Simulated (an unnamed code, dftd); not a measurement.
System: C2H5N, charge 0, singlet. C2H5N (N-methylmethanimine, SMILES C=NC).
B3LYP-D3(BJ)/def2-TZVP minimum from the unnamed code:
```
N
C 1 1.2590
H 2 1.0883 1 119.48
H 2 1.0987 3 117.18 1 180.00
C 1 1.4479 2 118.24 3 -180.00
H 5 1.0921 1 108.92 2 -121.86
H 5 1.0921 6 106.91 1 117.56
H 5 1.0989 6 109.13 7 117.91
```
Charge 0, spin multiplicity 1.

Wanted: enthalpy of formation at 298 K (by atomisation, with harmonic B3LYP-D3(BJ) thermal terms and the atoms' measured values of the G2/97 table; no spin-orbit terms), in kJ/mol. UHF or UKS for unpaired electrons; spin-orbit terms are left out. Cores are frozen in correlated methods. Rows without X2C or -DK are non-relativistic. CBS(X,Y): correlation extrapolated as X^-3, Hartree-Fock from the larger set (Q,5: extrapolated as (X+1)exp(-9√X)). A bracket is a step between two methods taken in the basis named. Functionals run without relativity, which enters their misses. '+ core + X2C': CCSD(T) terms for core correlation (cc-pwCVTZ) and scalar relativity (cc-pVTZ-DK). For partners of very few electrons the exact lower level stands in for a higher one.

```tsv
level	program	enthalpy of formation at 298 K (kJ/mol)	difference against the last row
HF/cc-pVTZ	unnamed code	961.9	882.6
HF/cc-pV5Z	unnamed code	954.6	875.3
r2SCAN-D3(BJ)/def2-TZVPD	unnamed code + dftd3	90.0	10.7
r2SCAN-D4/def2-TZVPD	unnamed code + dftd4	90.5	11.2
PBE0-D3(BJ)/def2-TZVPD	unnamed code + dftd3	67.2	-12.1
CAM-B3LYP-D3(BJ)/def2-TZVPD	unnamed code + dftd3	60.9	-18.4
wB97X-V/def2-TZVPD	unnamed code	78.0	-1.3
MP2/cc-pVQZ	unnamed code	87.3	8.0
MP2/CBS(cc-pVQZ,cc-pV5Z)	unnamed code	53.0	-26.3
CCSD/cc-pVDZ	unnamed code	357.1	277.8
CCSD(T)/CBS(cc-pVQZ,cc-pV5Z) + core + X2C	unnamed code	81.9	2.6
CCSDT(Q)/cc-pVDZ	unnamed code	320.1	240.8
CCSD(T)/CBS(cc-pVQZ,cc-pV5Z) + [CCSDT(Q) - CCSD(T)]/cc-pVDZ + core + X2C	unnamed code	79.3	0.0
```
